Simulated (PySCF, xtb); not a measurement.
C₃H₆O₂Si, SMILES C=C1OC([SiH3])O1.

Harmonic wavenumbers (cm⁻¹) from GFN2-xTB run with xtb at its own minimum, in rising order: 94, 97, 180, 287, 356, 528, 565, 566, 673, 720, 733, 761, 767, 770, 780, 909, 1019, 1029, 1114, 1154, 1226, 1249, 1352, 1795, 2301, 2309, 2313, 2901, 3159, 3203.

### Question
What does PBE-D3(BJ)/def2-SVP in PySCF give at its own minimum? (The exact figures need the calculation; the answer reports its results.)

### Answer
93, 143, 198, 289, 376, 504, 590, 609, 622, 673, 761, 786, 854, 861, 897, 906, 942, 1000, 1053, 1126, 1256, 1275, 1328, 1752, 2175, 2189, 2207, 2942, 3132, 3242. Paired by order, the mean absolute difference is 47 cm⁻¹ and the zero-point energies are 49.9 and 49.7 kcal/mol.
